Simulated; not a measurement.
The same isomerisation along the group Ti, Zr, Hf.

Gas-phase electronic energies from the program, PBE0-D4/def2-TZVP geometries. CBS: MP2 limit from def2 TZ/QZ plus the TZ coupled-cluster correction, frozen cores. DFT in def2-TZVPP. B3LYP here is the variant with VWN-RPA as its local correlation; programs differ in this. Elements past krypton have def2 core potentials. For Hf, Ti, Zr outer-core shells are correlated without core-valence functions, which leaves a few kJ/mol of doubt a bond. Scalar relativity is left out up to krypton. Each species was taken in one conformer, which may not be the lowest. Close contacts that the SMILES don't draw, and that count in the energies: H···Zr 2.66 Å in `CC[N](C)[Zr]([Cl])([Cl])[N](C)CC`; H···Hf 2.69 Å in `CC[N](C)[Hf]([Cl])([Cl])[N](C)CC`.

```csv
reaction,ωB97X-V (kJ/mol),B2PLYP (kJ/mol),B97M-V (kJ/mol),B3LYP-D4 (kJ/mol)
`CC[N](C)[Ti]([Cl])([Cl])[N](C)CC` → `CC(C)[NH][Ti]([Cl])([Cl])[NH]C(C)C`,-66,-63,-64,-60
`CC[N](C)[Zr]([Cl])([Cl])[N](C)CC` → `CC(C)[NH][Zr]([Cl])([Cl])[NH]C(C)C`,-65,-62,-67,-59
`CC[N](C)[Hf]([Cl])([Cl])[N](C)CC` → `CC(C)[NH][Hf]([Cl])([Cl])[NH]C(C)C`,-68,-65,-71,-64
```

Problem. Give the CCSD(T)/CBS values in the same order. (Estimate.)

Solution. The calculation gave: -62, -66, -71 kJ/mol.

Largest T1 diagnostic: 0.022, for `CC[N](C)[Ti]([Cl])([Cl])[N](C)CC`.

Wall-clock times of runs on species here (27 atoms): PBE0-D4/def2-TZVPP single point (6 runs), 2.4 to 16 s each; wB97X-V/def2-TZVPP single point (6 runs), 3.4 to 13 s each; B3LYP-D4/def2-TZVPP single point (6 runs), 3.5 to 13 s each; CCSD(T)/def2-TZVPP single point (6 runs), 94 s to 2 min each. They ran on one NVIDIA H100 GPU, with 10 to 11 threads of AMD EPYC 7R13. The hosts were shared, and the program was a development build.
